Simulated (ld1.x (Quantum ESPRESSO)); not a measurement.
**Plane-wave convergence, TM semilocal potential for francium (Fr)**

```json
{
 "Element": "francium",
 "Generator": "ld1.x (Quantum ESPRESSO) 7.5",
 "Type": "norm-conserving Troullier–Martins (semilocal form)",
 "Functional": "PW91",
 "Relativity": "scalar-relativistic",
 "Frozen core": "[Rn]",
 "Valence charge": "1",
 "Reference configuration": "6d0 7s0 7p1",
 "Partial waves": "7s (bound, empty): rc 3.95 bohr; 7p (bound): rc 4.20 bohr; 6d (bound, empty): rc 4.10 bohr",
 "Local potential": "the d channel",
 "Core correction": "a·sin(br)/r model core, default radius (core density twice the valence density)"
}
```

The pseudo-atom Hamiltonian at the reference potential is diagonalised in spherical Bessel functions j_l(qr) that vanish at 20 bohr, with q² up to the cutoff. All-electron valence levels (Ry): 7s -0.2155, 7p -0.0939, 6d -0.0750.

How do the lowest levels (Ry) of each channel move with the cutoff, and are there ghosts?

```csv
cutoff (Ry),s #1,p #1,p #2,d #1,d #2,Σ f·Δε (mRy)
8,-0.2154,-0.0931,0.0249,-0.0748,0.0187,0.4
10,-0.2155,-0.0932,0.0245,-0.0748,0.0187,0.3
400,-0.2155,-0.0935,0.0239,-0.0748,0.0187,0.0
```

Result: no extra level below or beside the all-electron valence levels (s, p, d tested); the semilocal form is local in each channel, so this says nothing of the separable form that plane-wave codes build from it; 10 mRy is reached at 6 Ry and 1 mRy at 6 Ry.

Time and hardware: the run behind this took 1.7 s (wall time) on one thread (processor not recorded).
